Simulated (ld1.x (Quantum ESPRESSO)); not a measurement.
**How hard is this cerium TM potential?**

- Element: Ce
- Generator: ld1.x (Quantum ESPRESSO) 7.5
- Type: norm-conserving Troullier–Martins (Kleinman–Bylander form)
- Functional: PBEsol
- Relativity: scalar-relativistic
- Frozen core: [Kr] 4d10
- Valence charge: 12
- Reference configuration: 4f1 5s2 5p6 5d1 6s1.5 6p0.5
- Partial waves: 5s (bound): rc 1.90 bohr; 5p (bound): rc 2.20 bohr; 5d (bound): rc 2.80 bohr; 4f (bound): rc 1.15 bohr
- Local potential: all-electron potential smoothed inside 2.00 bohr (lloc = -2)
- Core correction: Bessel-smoothed model core, default radius (core density twice the valence density)

Occupied shells without a wave of their own: 6p, 6s. They enter only through the test configuration that unscreens the potential, and ld1.x also counts them in the model core charge.

The pseudo-atom Hamiltonian at the reference potential is diagonalised in spherical Bessel functions j_l(qr) that vanish at 20 bohr, with q² up to the cutoff. All-electron valence levels (Ry): 5s -3.0278, 6s -0.3011, 5p -1.7492, 6p -0.1187, 5d -0.2597, 4f -0.4410.

Task: How do the lowest levels (Ry) of each channel move with the cutoff, and are there ghosts?

Result:

```tsv
cutoff (Ry)	s #1	s #2	s #3	p #1	p #2	p #3	d #1	d #2	f #1	f #2	Σ f·Δε (mRy)
8	-2.7793	-0.2550	-0.0022	-1.7242	-0.1162	0.0326	-0.2398	0.0303	0.0793	0.1837	1247.2
15	-2.9863	-0.2866	-0.0077	-1.7373	-0.1179	0.0321	-0.2594	0.0289	0.0792	0.1834	687.1
21	-3.0121	-0.2918	-0.0086	-1.7464	-0.1186	0.0319	-0.2596	0.0289	0.0792	0.1834	572.3
35	-3.0217	-0.2933	-0.0089	-1.7488	-0.1188	0.0319	-0.2597	0.0289	0.0792	0.1833	536.5
45	-3.0268	-0.2943	-0.0091	-1.7491	-0.1189	0.0318	-0.2597	0.0289	0.0792	0.1832	522.7
60	-3.0272	-0.2943	-0.0091	-1.7492	-0.1189	0.0318	-0.2597	0.0289	0.0792	0.1830	521.5
90	-3.0278	-0.2944	-0.0091	-1.7492	-0.1189	0.0318	-0.2597	0.0289	0.0791	0.1816	520.0
110	-3.0278	-0.2944	-0.0091	-1.7492	-0.1189	0.0318	-0.2597	0.0289	0.0781	0.1587	519.1
160	-3.0278	-0.2944	-0.0091	-1.7492	-0.1189	0.0318	-0.2597	0.0289	-0.3682	0.0796	72.7
200	-3.0278	-0.2944	-0.0091	-1.7492	-0.1189	0.0318	-0.2597	0.0289	-0.4329	0.0796	8.0
300	-3.0278	-0.2944	-0.0091	-1.7492	-0.1189	0.0318	-0.2597	0.0289	-0.4408	0.0796	0.1
400	-3.0278	-0.2944	-0.0091	-1.7492	-0.1189	0.0318	-0.2597	0.0289	-0.4409	0.0796	0.0
```

Result: no extra level below or beside the all-electron valence levels (s, p, d, f tested); 10 mRy is reached at 200 Ry and 1 mRy at 230 Ry.

ld1.x takes every shell without a wave as core, so the model core holds the 6p, 6s electrons as well and exchange and correlation see them twice. This cancels in the reference configuration, but the file is broken for other ones, and its errors say nothing about a proper core correction. Its largest configuration-test error is -564 meV.

Run time: the calculation behind this took 3.6 s (wall time) on one thread (processor not recorded).
